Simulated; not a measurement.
Species: Ts. Configuration: [Rn] 5f14 6d10 7s2 7p4 6f1 (a chosen configuration; the ground configuration is not known).

Calculated with a radial shooting solver on a logarithmic mesh with Libxc functionals: scalar-relativistic Kohn-Sham, PBE, spin-unpolarised, spherical densities, finite nucleus; Fermi nuclear charge, rms radius 6.13 fm (estimated from 0.836 A^(1/3) + 0.57 fm).

Energy parts (eV):
| part | energy |
|---|---|
| total | -1439164.82 |
| kinetic | 1989029.86 |
| electron-nucleus | -3909692.50 |
| Hartree | 501722.76 |
| exchange-correlation | -20224.92 |

Orbitals (lengths in bohr, moments of r in powers of bohr; r(max) is where P^2 peaks):
\begin{tabular}{lrrr}
orbital & occ. & eigenvalue (eV) & r(max) \\ \hline
1s & 2 & -217283.3 & 0.004617 \\
2s & 2 & -45280.68 & 0.03127 \\
2p & 6 & -32828.46 & 0.02996 \\
3s & 2 & -12284.53 & 0.09150 \\
3p & 6 & -8984.242 & 0.1018 \\
3d & 10 & -7168.548 & 0.08482 \\
4s & 2 & -3604.965 & 0.2033 \\
4p & 6 & -2539.555 & 0.2319 \\
4d & 10 & -1850.380 & 0.2351 \\
4f & 14 & -1235.272 & 0.1973 \\
5s & 2 & -991.5987 & 0.4031 \\
5p & 6 & -632.8565 & 0.4684 \\
5d & 10 & -377.2372 & 0.5136 \\
5f & 14 & -146.7380 & 0.5554 \\
6s & 2 & -212.6116 & 0.7831 \\
6p & 6 & -109.6246 & 0.9539 \\
6d & 10 & -37.6764 & 1.179 \\
6f & 1 & -0.4277 & 16.29 \\
7s & 2 & -30.8490 & 1.669 \\
7p & 4 & -11.5972 & 2.316 \\
\end{tabular}

The highest occupied level is 6f at -0.428 eV. Summed over all electrons, <r^2> = 395.4 bohr^2, which gives a Langevin (diamagnetic) susceptibility term of -313 x 10^-6 cm^3/mol.

Run on one thread of a shared host, so times are rough (Intel(R) Xeon(R) Platinum 8259CL CPU @ 2.50GHz): 0.53 s of CPU time, 0.53 s wall, 16 iterations on 2440 mesh points.
